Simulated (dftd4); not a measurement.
C$_{4}$H$_{9}$Si, charge +1, singlet, at a GFN2-xTB geometry (a state made from the parent by changing its charge); D4 for tpss in dftd4.

dftd4 was given this input:
```
$ dftd4 mol.xyz --func tpss --charge 1 --json dftd4.json --noedisp

# file mol.xyz
14

C      2.32814132    -0.66711012    -0.21649868
C      1.47056106     0.32880403     0.00992079
Si    -0.38726672     0.13816622     0.04106677
C     -1.43119470     1.65053800     0.42873888
C     -1.17607110    -1.53215791    -0.30896816
H      2.01604254    -1.68227743    -0.40342937
H      3.39327241    -0.49743624    -0.22139537
H      1.86984957     1.32244465     0.19060819
H     -2.04340588     1.93725168    -0.42637246
H     -2.11450857     1.45982252     1.25640428
H     -0.82101995     2.51347660     0.69792106
H     -0.91291265    -2.26457865     0.45456891
H     -0.84976479    -1.93710865    -1.26725196
H     -2.26443812    -1.46636559    -0.33514515
```

Q: Write the output that dftd4 gives for this input, abridged.

A: 
```
                    ____  _____ _____     ____  _  _
      -------------|  _ \|  ___|_   _|---|  _ \| || |------------
     |             | | | | |_    | | ___ | | | | || |_           |
     |             | |_| |  _|   | ||___|| |_| |__   _|          |
     |             |____/|_|     |_|     |____/   |_|            |
     |             ===================================           |
     |            E. Caldeweyher, S. Ehlert & S. Grimme          |
     |          Mulliken Center for Theoretical Chemistry        |
     |                    University of Bonn                     |
      -----------------------------------------------------------

Rational (Becke-Johnson) damping: tpss-D4-ATM
---------------------
  s6         1.0000
  s8         1.7660
  s9         1.0000
  a1         0.4282
  a2         4.5426
 alp        16.0000
--------------------

Dispersion energy:      -1.2848463852836E-02 Eh

[Info] JSON dump of results written to 'dftd4.json'
```
